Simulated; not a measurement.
**Four-centre ligand exchange**

Start structure (CH8AlAsO, singlet), relaxed at PBE0-D4/def2-TZVP:

```xyz
12
angstrom
Al -0.9265 0.5030 0.9357
O 0.1035 -0.8433 1.1608
C 0.1293 -2.0791 0.5187
H -2.2569 0.2836 0.0828
H -0.7776 1.6714 1.9995
H 0.7951 0.9572 -2.3005
As 0.5027 1.7043 -1.0217
H -0.7638 -2.2591 -0.0970
H 0.1921 -2.8881 1.2556
H 1.0069 -2.1641 -0.1364
H 0.0709 2.9981 -1.6693
H 1.9242 2.1158 -0.7281
```

The step: CH₅AlO ([CH3][O][AlH2]) + AsH₃ → AlAsH₄ ([AlH2][AsH2]) + CH₄O ([CH3][OH]) (still joined by a long Al–O bond); bonds formed: O2–H6; dative contacts that become bonds: Al1–As7; bonds broken: H6–As7; bonds weakened to dative contacts: Al1–O2. Basis: def2-TZVPP and def2-QZVPP; cores frozen in the correlated methods. Filled d shells of the heavier atoms are correlated. The def2 sets are not built for correlating such inner shells, so the correlated values are less sure here. Extrapolation: Hartree–Fock as exp(−7.88 √X), correlation as X^−2.97. Energies below are by CCSD(T) at an estimated basis limit (MP2 extrapolated from triple and quadruple zeta, plus CCSD(T) − MP2 in triple zeta).

(1) What are the electronic barrier and the energy of the step, from the start structure to the end structure? (Judge from chemistry; the value comes from the calculation.)

No T1 diagnostic of these runs exceeds 0.012.

Results:

(1) By the calculation: Barrier 24.38 kcal/mol; step energy 2.28 kcal/mol (uphill); reverse barrier, their difference, 22.09 kcal/mol. Barrier and step energy count from the start structure, the reverse barrier from the end structure.

The saddle point: One imaginary mode of 1064i cm⁻¹.
```csv
pair,start (Å),saddle (Å),end (Å)
Al1–As7,2.71,2.63,2.47
O2–H6,3.96,1.34,0.97
Al1–O2,1.71,1.81,1.98
H6–As7,1.51,1.82,3.08
```

Zero-point energy (harmonic, PBE0-D4): ZPE is 49.87 kcal/mol at the start and 48.45 kcal/mol at the saddle, so the barrier goes from 24.38 to 22.95 kcal/mol.

Labels in which every atom is bracketed show which atoms are joined, not bond orders.

For scale, one of the runs: CCSD(T)/def2-TZVPP, 264 basis functions, launched by `dft run in.yaml --threads 8 --pin off --events-out ev --progress --plain --max-ram 19148MiB`. Hardware: 8 CPU threads of an Arm Neoverse V2, shared host. Wall time 2.2 min; peak host memory 6.4 GiB.
